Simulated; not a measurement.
All-electron atom: Pm in [Kr] 4d10 4f5 5s2 5p5.75 6s2 6p0.25 (fractional occupations, a model configuration). Method: non-relativistic Kohn-Sham, PBEsol, spin-polarised, spherical densities, point nucleus; open shells are filled with parallel spins first (spin-orbit coupling, left out, can overturn this in heavy ions); relativity is left out, which matters for an element this heavy; computed with a radial shooting solver on a logarithmic mesh with Libxc functionals.

Normalised radial functions P(r) = r R(r), r in bohr:

r,5s down,5p up,5d up
0.001328,0.0331,0.0007,0.0000
0.001558,0.0383,0.0010,0.0000
0.001829,0.0442,0.0014,0.0000
0.002129,0.0505,0.0018,0.0000
0.002498,0.0579,0.0025,0.0000
0.002932,0.0661,0.0034,0.0000
0.00344,0.0750,0.0046,0.0000
0.004037,0.0847,0.0063,0.0001
0.004738,0.0949,0.0085,0.0001
0.00556,0.1054,0.0113,0.0001
0.006524,0.1157,0.0152,0.0002
0.007656,0.1254,0.0202,0.0004
0.008985,0.1337,0.0267,0.0006
0.01046,0.1393,0.0345,0.0009
0.01227,0.1416,0.0449,0.0014
0.0144,0.1389,0.0578,0.0021
0.0169,0.1294,0.0736,0.0033
0.01984,0.1116,0.0923,0.0050
0.02328,0.0839,0.1138,0.0076
0.02732,0.0458,0.1373,0.0113
0.03206,-0.0026,0.1615,0.0167
0.03762,-0.0590,0.1839,0.0242
0.04415,-0.1189,0.2010,0.0344
0.05181,-0.1749,0.2081,0.0481
0.06031,-0.2152,0.2005,0.0645
0.07078,-0.2329,0.1723,0.0855
0.08306,-0.2139,0.1192,0.1095
0.09747,-0.1511,0.0410,0.1346
0.1144,-0.0458,-0.0570,0.1574
0.1342,0.0879,-0.1613,0.1731
0.1575,0.2220,-0.2509,0.1752
0.1848,0.3176,-0.2998,0.1573
0.2169,0.3351,-0.2835,0.1146
0.2546,0.2494,-0.1894,0.0464
0.2963,0.0767,-0.0348,-0.0371
0.3478,-0.1604,0.1641,-0.1321
0.4081,-0.3804,0.3461,-0.2158
0.4789,-0.4993,0.4490,-0.2665
0.562,-0.4558,0.4252,-0.2660
0.6595,-0.2410,0.2624,-0.2060
0.774,0.0945,-0.0089,-0.0913
0.9083,0.4600,-0.3260,0.0622
1.066,0.7601,-0.6147,0.2312
1.251,0.9281,-0.8134,0.3909
1.468,0.9418,-0.8885,0.5193
1.709,0.8325,-0.8463,0.5987
2.005,0.6407,-0.7122,0.6312
2.353,0.4316,-0.5324,0.6146
2.762,0.2536,-0.3540,0.5604
3.241,0.1293,-0.2091,0.4846
3.803,0.0566,-0.1093,0.3997
4.463,0.0208,-0.0497,0.3120
5.237,0.0063,-0.0192,0.2274
6.146,0.0015,-0.0061,0.1518
7.212,0.0003,-0.0016,0.0914
8.396,0.0000,-0.0003,0.0511
9.853,0.0000,0.0000,0.0247
11.56,0.0000,0.0000,0.0105
13.57,0.0000,0.0000,0.0038
15.92,0.0000,0.0000,0.0011
18.69,0.0000,0.0000,0.0003

5s down: eigenvalue -37.286 eV, 4 radial nodes at r = 0.0318, 0.121, 0.313, 0.742 bohr, <r> = 1.54 bohr, 90 % of the charge inside 2.22 bohr. 5p up: eigenvalue -24.142 eV, 3 radial nodes at r = 0.105, 0.305, 0.770 bohr, <r> = 1.71 bohr, 90 % of the charge inside 2.50 bohr. 5d up (empty): eigenvalue -3.494 eV, 2 radial nodes at r = 0.278, 0.854 bohr, <r> = 2.84 bohr, 90 % of the charge inside 4.60 bohr.

Timing: the calculation behind this took 0.35 s (wall time) on one thread of Arm Neoverse N1. The host was shared, so the time is rough.
